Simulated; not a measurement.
Values are calculated unless marked as measured or tabulated.
Ionisation of Cf+, [Rn] 5f10 7s1, to Cf2+, [Rn] 5f10, under several functionals. Dirac Kohn-Sham, spin-unpolarised, spherical densities, point nucleus; open shells are shared between the two j in proportion to 2j + 1; a radial shooting solver on a logarithmic mesh with Libxc functionals. The NIST Atomic Spectra Database gives 12.0 eV (semi-empirical). Rank these functionals by the error of their Delta-SCF ionisation energy: AM05; LDA (Slater exchange, Perdew-Zunger correlation); LDA (Slater exchange, Perdew-Wang correlation); PW91; RPBE; PBE; BLYP; BP86.

Answer. From best to worst: AM05 12.224 eV (+0.224); RPBE 12.259 eV (+0.259); PBE 12.343 eV (+0.343); PW91 12.390 eV (+0.390); BP86 12.397 eV (+0.397); BLYP 12.476 eV (+0.476); LDA (Slater exchange, Perdew-Wang correlation) 12.607 eV (+0.607); LDA (Slater exchange, Perdew-Zunger correlation) 12.613 eV (+0.613). Spin polarisation and multiplet splitting are left out, so open shells lie too high by an amount that depends on their filling. Sharing an open shell by 2j + 1 raises it above the true ground level by a part of the spin-orbit splitting, which enters the differences from NIST.

Beside tabulated values, note that spin-unpolarised runs miss the spin-polarisation part of the exchange energy of open shells.

Timing: 16 timed runs behind this took 0.2 to 0.23 s of wall time each (median 0.21 s), on one thread (processor not recorded).
